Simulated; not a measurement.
Br2Ge (SMILES [Br][Ge][Br]), singlet, geometry from GFN2-xTB; B3LYP/3-21G.

A correct input:

The input:
Input:
```yaml
crystal:
  periodic: [false, false, false]
  atoms:
    - {symbol: Ge, position_ang: [0.01682949, 0.00687689, 1.03311619]}
    - {symbol: Br, position_ang: [1.00009172, -1.51961211, -0.47860423]}
    - {symbol: Br, position_ang: [-1.01547868, 1.51332467, -0.46595914]}
basis:
  gaussian:
    orbitals: 3-21G.json
hamiltonian:
  xc: b3lyp
```
The basis file holds 3-21G in the JSON format of the Basis Set Exchange.

It converges to -7190.67671 Eh.

Edit:
Input:
```diff
   gaussian:
-    orbitals: 3-21G.json
+    orbitals_basis: 3-21G.json
 hamiltonian:
```

What does the program do after this edit?

A key is misspelt. The program stops before any SCF cycle: `Error: YAML parse error: error: line 9 column 5: unknown field 'orbitals_basis', expected one of orbitals, fitting, final_grid, nuclear_model, ghost_atoms, point_charges, symmetry_tolerance_ang, pivot_positions_ang, initial_orbitals, maximum_overlap, occupatio`.

Edit:
```diff
   xc: b3lyp
+magnetization: {spin_polarized: true, initial_magnetization: 1}
```

What does the program do after this edit?

initial_magnetization was given the multiplicity, not the unpaired electrons. The program stops before any SCF cycle: `Error: a molecule whose nuclei and cores have a total charge of 102 cannot have a net charge of 0 together with 1 unpaired electrons`.

Edit:
```diff
 crystal:
-  periodic: [false, false, false]
   atoms:
```

What happens when this is run?

periodic was left out. The program stops before any SCF cycle: `Error: YAML parse error: error: line 2 column 3: crystal: missing field 'lattice' (a structure is typed as 'lattice' and 'atoms', a molecule's as 'atoms' in Å alone, or read from a run's directory, 'checkpoint')`.

Edit:
```diff
   xc: b3lyp
+scf:
+  occupations: {method: fixed}
```

What does the program do after this edit?

A plane-wave key was typed in a Gaussian-basis run. The program stops before any SCF cycle: `Error: invalid value for 'basis.gaussian': such a run doesn't read scf.occupations; remove what it names`.
